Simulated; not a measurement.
Ideal-gas functions of ClH$_{2}$O$_{3}$Si (`[O][Si](O)(O)Cl`) radical at 500 K and 1 bar, from a frequency run at PBE0-D4/def2-TZVP.

Molar mass 113.55 g/mol, point group C1 (symmetry number 1), electronic degeneracy 2, moments of inertia 121.356, 203.252, 205.304 u Å². Harmonic wavenumbers (cm⁻¹, unscaled): 140, 182, 238, 299, 309, 319, 343, 549, 804, 821, 832, 988, 1017, 3920, 3922.

Use S(trans) = R[1.5 ln M + 2.5 ln T − 1.1517]; rotational temperatures θ = 24.2544 K / I; S(rot) = R[ln(√π/σ · √(T³/θAθBθC)) + 1.5]; for each mode x = 1.438777 ν̃/T, S = R[x/(eˣ − 1) − ln(1 − e⁻ˣ)] and H = RT x/(eˣ − 1); 1 cm⁻¹ = 0.0119627 kJ/mol; R = 8.31446 J/(mol·K).

Question: By hand: the entropy, in J/(mol·K).

Answer: Translation 178.6. Rotation: θ = 0.1999, 0.1193, 0.1181 K, giving 119.1. Vibration, mode by mode: 15.93, 13.79, 11.62, 9.82, 9.56, 9.31, 8.75, 5.33, 2.98, 2.86, 2.79, 1.96, 1.84, 0.00, 0.00, in all 96.5. Electronic 5.8. Sum 400.0 J/(mol·K).

Question: By hand: H − E and G − E in kJ/mol, counted from the electronic energy.

Answer: Zero-point energy ½ × 14683 × 0.0119627 = 87.8; thermal vibration 25.8; translation, rotation and pV give 4 RT = 16.6. H − E = 130.2 kJ/mol, and G − E = 130.2 − 500 × 400.0/1000 = -69.8 kJ/mol.

Vibration gives 24 % of the entropy, 15.9 J/(mol·K) of it from the mode under 150 cm⁻¹: soft modes count most, and the harmonic formula is weakest for them. The sum counts one conformer and one mirror image; others add a mixing term.

Wall times of runs on this molecule (7 atoms): PBE0-D4/def2-TZVP vibrational analysis, 80 s; PBE0-D4/def2-TZVP relaxation, 81 s. They ran on one NVIDIA H100 GPU, with 2 threads of AMD EPYC 7R13. The hosts and some GPUs were shared, and the program was a development build.
